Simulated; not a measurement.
Reactions of CH$_{9}$AlOSi$_{2}$, SMILES `C[SiH2][AlH][O][SiH3]`.

Gas-phase electronic energies from the program, PBE0-D4/def2-TZVP geometries. CCSD(T)/CBS is the MP2 limit (def2-TZVPP, def2-QZVPP) plus CCSD(T) − MP2 in def2-TZVPP, frozen cores. This one scheme is used for every species. For As, Br, Ga outer-core shells are correlated without core-valence functions, which leaves a few kJ/mol of doubt a bond. Scalar relativity is left out up to krypton. Each species was taken in one conformer, which may not be the lowest.

Problem. Order these by ΔE at CCSD(T)/CBS, lowest first. (Estimate.)
A. `C[SiH2][AlH][O][SiH3]` + `O[AsH2]` → `C[SiH2][AsH]O` + `[AlH2][O][SiH3]`
B. `C[SiH2][AlH][O][SiH3]` + Br₂ → `C[SiH2]Br` + `[SiH3][O][AlH][Br]`
C. `C[SiH2][AlH][O][SiH3]` + `OC1=CC1` → `[SiH3]OC1=CC1` + `C[SiH2][AlH][OH]`
D. `C[SiH2][AlH][O][SiH3]` + `C=CCN` → `C=CCN[SiH3]` + `C[SiH2][AlH][OH]`
E. `C[SiH2][AlH][O][SiH3]` + `S[SiH2][GaH2]` → `C[SiH2]S[SiH2][GaH2]` + `[AlH2][O][SiH3]`
F. `C[SiH2][AlH][O][SiH3]` + `CC` → `C[CH2][AlH][O][SiH3]` + `C[SiH3]`
G. `C[SiH2][AlH][O][SiH3]` + `CB(C)CO` → `C[SiH2][AlH][CH2]O` + `CB(C)O[SiH3]`
H. `C[SiH2][AlH][O][SiH3]` + `BN[SiH2]C` → `BN([SiH3])[SiH2]C` + `C[SiH2][AlH][OH]`

Solution. B (-87.3 kcal/mol), E (-17.7 kcal/mol), A (-6.3 kcal/mol), F (+2.6 kcal/mol), C (+5.9 kcal/mol), G (+11.5 kcal/mol), D (+13.5 kcal/mol), H (+15.5 kcal/mol).

Largest T1 diagnostic: 0.013, for `S[SiH2][GaH2]`.

Wall times of runs on species here: PBE0-D4/def2-TZVP vibrational analysis (17 runs), 4.8 s to 5.7 min each. They ran on 2 to 4 threads of various AMD EPYC, Arm Neoverse and Intel Xeon processors (where recorded), plus one NVIDIA H100 GPU for 2 of the runs. Some shared hosts and GPUs; development build.
